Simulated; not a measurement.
C2HS, SMILES `C#C[S+]` (charge 1, multiplicity 3).

Cartesian coordinates (Å):
SMILES: C([S+])#C
```xyz
4

C     -0.7440     0.0048    -0.0864
C      0.5021    -0.0033     0.0585
S      2.0538    -0.0125     0.2355
H     -1.8120     0.0110    -0.2077
```
Charge +1, spin multiplicity 3.

Question: Give the CASSCF energy and the corrected energy for frozen-core fic-MRCISD+Q@CASSCF(2e,2o)/cc-pVTZ // B3LYP-D3(BJ)/def2-TZVP.

Answer: 
The CASSCF energy is -473.4763 Ha, the same as the ROHF energy: a triplet with two electrons in two orbitals is a single configuration, with natural occupations fixed at 1.00, 1.00. The corrected energy is -473.9416 Ha. The weight of the reference is 0.864.
